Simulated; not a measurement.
Name a neutral molecule of C, Ge, S and H with LUMO energy (PBE0/def2-TZVPP) between -2.35 and -2.05 eV and zero-point energy (PBE0-D4/def2-TZVP) between 163 and 179 kJ/mol (PBE0-D4/def2-TZVP geometry).

`S=C[CH2][GeH3]` (-2.09 eV, 177.9 kJ/mol). Other molecules can fit too; these were computed, each in one conformer that needn't be the lowest.

Wall-clock time of a run on this molecule: PBE0-D4/def2-TZVP vibrational analysis, 2 min. It ran on 4 threads (processor not recorded). Development build of the program.
